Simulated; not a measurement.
Values are calculated unless marked as measured or tabulated.
Mn III, 23 electrons, occupied as [Ne] 3s1.75 3p6 3d5 4f0.25 (fractional occupations, a model configuration).

Code: a radial shooting solver on a logarithmic mesh with Libxc functionals. Model: non-relativistic Kohn-Sham, exchange-only r2SCAN, spin-polarised, spherical densities, point nucleus; open shells are filled with parallel spins first; meta-GGA in the generalised Kohn-Sham scheme.

Energy parts (eV):
| part | energy |
|---|---|
| total | -31245.311 |
| kinetic | 31245.311 |
| electron-nucleus | -73828.300 |
| Hartree | 12712.851 |
| exchange | -1375.173 |

Orbitals (lengths in bohr, moments of r in powers of bohr; r(90%) holds 90 % of the orbital's charge):
| orbital | occ. | eigenvalue (eV) | r(90%) |
|---|---|---|---|
| 1s up | 1 | -6418.186 | 0.110 |
| 1s down | 1 | -6418.091 | 0.110 |
| 2s up | 1 | -762.7291 | 0.437 |
| 2s down | 1 | -759.4454 | 0.435 |
| 2p up | 3 | -654.7888 | 0.407 |
| 2p down | 3 | -652.2707 | 0.405 |
| 3s up | 1 | -110.7025 | 1.28 |
| 3s down | 0.75 | -102.0895 | 1.29 |
| 3p up | 3 | -79.1682 | 1.38 |
| 3p down | 3 | -70.6242 | 1.40 |
| 3d up | 5 | -28.9456 | 1.84 |
| 3d down | 0 | -20.6978 | 2.01 |
| 4s up | 0 | -20.2257 | 3.77 |
| 4p up | 0 | -14.5280 | 4.58 |
| 4f up | 0.25 | -4.5923 | 10.6 |

The highest occupied level is 4f up at -4.592 eV. The configuration is held as typed, so some empty levels lie below it. The electron density at the nucleus is 1.054e+04 e/bohr^3. The spin density at the nucleus is 14.48 e/bohr^3 (1s 0.25, 2s -2.49, 3s 16.71), a Fermi contact field of 759 T.

Run time: the calculation behind this took 0.14 s of wall time on one thread (processor not recorded).
